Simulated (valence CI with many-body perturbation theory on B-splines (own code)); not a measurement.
Energy levels of Fl³³⁺

Level of theory: relativistic CI+MBPT: three valence electrons over a frozen Dirac-Fock core [Xe] 4f14 5d10, radial functions for each j: 8 s, 8 p, 9 d, 9 f, 6 g, 3 h, 2 i, with the one-electron correlation potential Σ1 (screened to all orders), the two-electron term Σ2, the three-electron term Σ3, Breit, model QED; selected single and double excitations, second order for the rest, scaled by the run's own slope (own B-spline code, finite nucleus).

The last digits are not significant, and no measured levels were compared; by estimate large intervals hold to a few tenths of a per cent, small ones and those within an open d or f shell to about a per cent. The start configuration was taken from a lighter ion of the sequence.

Levels 1 to 45 of 62, with energies above the lowest level, (5f5/2^3) J=9/2. "Leading %" is the weight of the configuration and term that name the level; weights of strongly mixed levels are sums over their largest components and can fall short. In the jj column 3d3/2^4 stands for four electrons in 3d with j = 3/2. Lifetimes count E1, E2, E3, M1 and M2 decay at the calculated energies, and are blank where another channel may lead or the interval is too uncertain; long ones can be off by a factor of two.

| No. | Configuration | Term | J | E (eV) | Leading % | Leading jj | Second component | Lifetime |
| --- | --- | --- | --- | --- | --- | --- | --- | --- |
| 1 | 5f3 | 4I° | 9/2 | 0.000 | 60 | 5f5/2^3 (98 %) | 33 % 5f3 2H° |  |
| 2 | 5f3 | 2D° | 3/2 | 3.448 | 43 | 5f5/2^3 (98 %) | 34 % 5f3 4F° |  |
| 3 | 5f3 | 4G° | 5/2 | 5.766 | 43 | 5f5/2^3 (96 %) | 35 % 5f3 2F° | 207 ms |
| 4 | 5f3 | 4I° | 11/2 | 9.041 | 87 | 5f5/2^2 5f7/2 (99 %) | 12 % 5f3 2H° | 86.4 μs |
| 5 | 5f3 | 2G° | 9/2 | 10.947 | 35 | 5f5/2^2 5f7/2 (97 %) | 29 % 5f3 4I° | 140 μs |
| 6 | 5f3 | 4F° | 5/2 | 12.147 | 65 | 5f5/2^2 5f7/2 (99 %) | 20 % 5f3 2D° | 161 μs |
| 7 | 5f3 | 4S° | 3/2 | 12.225 | 37 | 5f5/2^2 5f7/2 (98 %) | 32 % 5f3 4F° | 175 μs |
| 8 | 5f3 | 2K° | 13/2 | 12.270 | 54 | 5f5/2^2 5f7/2 (94 %) | 34 % 5f3 4I° | 3.70 ms |
| 9 | 5f3 | 2G° | 7/2 | 12.461 | 52 | 5f5/2^2 5f7/2 (99 %) | 25 % 5f3 4G° | 519 μs |
| 10 | 5f3 | 4G° | 7/2 | 13.936 | 56 | 5f5/2^2 5f7/2 (96 %) | 22 % 5f3 4F° | 137 μs |
| 11 | 5f3 | 2L° | 15/2 | 14.035 | 46 | 5f5/2^2 5f7/2 (95 %) | 41 % 5f3 2K° | 41.7 ms |
| 12 | 5f3 | 4D° | 5/2 | 14.960 | 39 | 5f5/2^2 5f7/2 (98 %) | 31 % 5f3 2D° | 138 μs |
| 13 | 5f3 | 4D° | 1/2 | 15.022 | 64 | 5f5/2^2 5f7/2 (99 %) | 36 % 5f3 2P° | 181 μs |
| 14 | 5f3 | 4D° | 3/2 | 15.043 | 43 | 5f5/2^2 5f7/2 (96 %) | 36 % 5f3 2D° | 386 μs |
| 15 | 5f3 | 2I° | 11/2 | 15.317 | 43 | 5f5/2^2 5f7/2 (97 %) | 42 % 5f3 2H° | 2.04 ms |
| 16 | 5f3 | 2H° | 9/2 | 16.520 | 36 | 5f5/2^2 5f7/2 (88 %) | 26 % 5f3 2G° | 2.41 ms |
| 17 | 5f3 | 4I° | 13/2 | 19.665 | 65 | 5f5/2 5f7/2^2 (95 %) | 32 % 5f3 2K° | 53.4 μs |
| 18 | 5f2 6s | 4H | 7/2 | 21.074 | 83 | 5f5/2^2 6s (99 %) | 16 % 5f2 6s 2G | 33.6 μs |
| 19 | 5f3 | 4D° | 7/2 | 21.410 | 36 | 5f5/2^2 5f7/2 (57 %) | 21 % 5f3 4F° | 170 μs |
| 20 | 5f3 | 2H° | 9/2 | 21.458 | 41 | 5f5/2 5f7/2^2 (98 %) | 32 % 5f3 4F° | 63.2 μs |
| 21 | 5f3 | 4I° | 15/2 | 22.024 | 50 | 5f5/2 5f7/2^2 (89 %) | 42 % 5f3 2L° | 119 μs |
| 22 | 5f3 | 2H° | 11/2 | 22.129 | 65 | 5f5/2 5f7/2^2 (96 %) | 18 % 5f3 4G° | 108 μs |
| 23 | 5f3 | 2G° | 7/2 | 22.220 | 37 | 5f5/2 5f7/2^2 (78 %) | 29 % 5f3 4F° | 93.9 μs |
| 24 | 5f2 6s | 4H | 9/2 | 22.332 | 43 | 5f5/2^2 6s (98 %) | 34 % 5f2 6s 2H | 8.81 μs |
| 25 | 5f3 | 4S° | 3/2 | 22.480 | 39 | 5f5/2 5f7/2^2 (98 %) | 30 % 5f3 2D° | 68.2 μs |
| 26 | 5f2 6s | 4F | 3/2 | 23.309 | 72 | 5f5/2^2 6s (96 %) | 25 % 5f2 6s 2D | 1.92 μs |
| 27 | 5f3 | 2D° | 5/2 | 23.650 | 68 | 5f5/2 5f7/2^2 (98 %) | 21 % 5f3 4F° | 106 μs |
| 28 | 5f3 | 4G° | 9/2 | 23.749 | 44 | 5f5/2 5f7/2^2 (94 %) | 36 % 5f3 2H° | 76.4 μs |
| 29 | 5f2 6s | 4F | 5/2 | 24.230 | 41 | 5f5/2^2 6s (97 %) | 29 % 5f2 6s 2D | 1.13 μs |
| 30 | 5f3 | 2P° | 1/2 | 24.502 | 64 | 5f5/2 5f7/2^2 (99 %) | 36 % 5f3 4D° | 111 μs |
| 31 | 5f3 | 2I° | 11/2 | 24.670 | 36 | 5f5/2 5f7/2^2 (97 %) | 35 % 5f3 4G° | 133 μs |
| 32 | 5f3 | 2I° | 13/2 | 25.075 | 85 | 5f5/2 5f7/2^2 (99 %) | 14 % 5f3 2K° | 188 μs |
| 33 | 5f3 | 2D° | 3/2 | 25.539 | 46 | 5f5/2 5f7/2^2 (98 %) | 39 % 5f3 4D° | 58.8 μs |
| 34 | 5f3 | 2L° | 17/2 | 25.599 | 100 | 5f5/2 5f7/2^2 (100 %) |  | 206 μs |
| 35 | 5f3 | 2F° | 5/2 | 26.179 | 49 | 5f5/2 5f7/2^2 (98 %) | 29 % 5f3 4D° | 46.9 μs |
| 36 | 5f3 | 2F° | 7/2 | 27.399 | 35 | 5f5/2 5f7/2^2 (78 %) | 29 % 5f3 2G° | 103 μs |
| 37 | 5f3 | 2G° | 9/2 | 28.466 | 75 | 5f5/2 5f7/2^2 (89 %) | 18 % 5f3 2H° | 132 μs |
| 38 | 5f3 | 2F° | 7/2 | 29.593 | 52 | 5f5/2 5f7/2^2 (92 %) | 37 % 5f3 2G° | 31.9 μs |
| 39 | 5f2 6s | 4P | 1/2 | 29.593 | 61 | 5f5/2^2 6s (94 %) | 25 % 5f2 6s 2S | 6.26 μs |
| 40 | 5f3 | 2K° | 15/2 | 31.143 | 51 | 5f7/2^3 (93 %) | 36 % 5f3 4I° | 51.7 μs |
| 41 | 5f2 6s | 4H | 11/2 | 31.315 | 85 | 5f5/2 5f7/2 6s (98 %) | 14 % 5f2 6s 2H | 5.59 μs |
| 42 | 5f2 6s | 4H | 9/2 | 31.647 | 52 | 5f5/2 5f7/2 6s (98 %) | 17 % 5f2 6s 2G | 4.16 μs |
| 43 | 5f2 6s | 4F | 7/2 | 32.025 | 82 | 5f5/2 5f7/2 6s (100 %) | 12 % 5f2 6s 2G | 2.10 μs |
| 44 | 5f3 | 2G° | 9/2 | 32.676 | 50 | 5f7/2^3 (93 %) | 24 % 5f3 4F° | 49.6 μs |
| 45 | 5f2 6s | 2H | 9/2 | 33.064 | 47 | 5f5/2 5f7/2 6s (99 %) | 30 % 5f2 6s 4F | 1.05 μs |

Where two levels of one J and parity lie close, their mixing, g and order are uncertain.

The ionisation energy to 5f2 3H_4 of the next ion comes out as 973.69 eV. All 62 levels together are meant to be complete up to 45.840 eV.

Timing: the calculation behind this needed 2.9 min on one thread of Intel Xeon at 2.3 GHz. The host was shared, so the time is rough.
